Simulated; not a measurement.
The gradient vanishes at this geometry of C3H6O (drawn as CCC=O) (point group Cs).

```xyz
10

C     -1.1439    -0.2407     0.1101
C      0.1241     0.5808    -0.0655
C      1.3742    -0.2658    -0.0788
O      2.4943     0.1803    -0.2068
H     -1.1271    -0.7946     1.0505
H     -2.0281     0.3961     0.1159
H     -1.2601    -0.9633    -0.6996
H      0.1081     1.1495    -0.9995
H      0.2399     1.3168     0.7351
H      1.2188    -1.3591     0.0384
```
Charge 0, spin multiplicity 1.

Question: Is this stationary point a minimum or a saddle point for frozen-core MP2/def2-TZVP, restricted as run? Give the evidence from the Hessian.

Answer: First-order saddle, 89i cm⁻¹. Harmonic wavenumbers (cm⁻¹): 89i, 223, 294, 538, 662, 897, 914, 1066, 1138, 1151, 1292, 1335 (the lowest ones). The lowest imaginary mode moves mainly H10. Stepping along it and relaxing lowers the energy by 3.76 kJ/mol: the bonds are kept (that point against this one: another conformation, C–C–C–O torsions 119° against 180°), and the point group is then C1 (minimum). Another start of this set ends 4.08 kJ/mol lower than the final point (same bonds; that end against this one: another conformation, C–C–C–O torsions 0° against 119°; Cs).
